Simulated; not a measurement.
Relaxation path of [H9Si5]+ (multiplicity 1). Calculation: B3LYP (VWN5)/def2-TZVP, unrestricted.

```xyz
14

Si     0.1322     2.0426     0.2620
Si     1.9828     0.5688     0.4769
Si     0.9844    -1.6165     0.3291
Si    -1.2470    -1.3936    -0.3529
Si    -1.7631     0.9138    -0.5726
H      0.1331     3.4835     0.6982
H      2.7832     0.8998     1.6877
H      2.7764     0.9172    -0.6899
H      1.7681    -2.4508    -0.5887
H      1.0579    -2.1993     1.6380
H     -1.5145    -2.0427    -1.6355
H     -2.1958    -1.9597     0.6096
H     -1.8878     1.4230    -1.9595
H     -3.0099     1.4137     0.0977
```
Charge +1, spin multiplicity 1.

Energy above the end point at the optimiser's evaluations (trial steps that it rejected included):

```tsv
evaluation	kcal/mol
1	5.35
3	2.40
5	2.13
8	1.60
10	1.41
12	0.76
14	0.38
16	0.19
19	0.05
21	0.02
23	0.02
25	0.01
28	0.01
30	0.01
32	0.00
34	0.00
36	0.00
39	0.00
41	0.00
43	0.00
```

Distances along the way (Å):

| evaluation | Si3–Si4 | Si1–Si2 | Si1–Si5 |
|---|---|---|---|
| 1 | 2.34 | 2.38 | 2.36 |
| 9 | 2.39 | 2.35 | 2.36 |
| 17 | 2.40 | 2.30 | 2.30 |
| 26 | 2.41 | 2.32 | 2.31 |
| 34 | 2.41 | 2.31 | 2.31 |
| 43 | 2.41 | 2.31 | 2.31 |

Outcome: the intended bonds are there; minimum (Cs). No other multiplicity that converged ends lower. <S²> = 0.00.
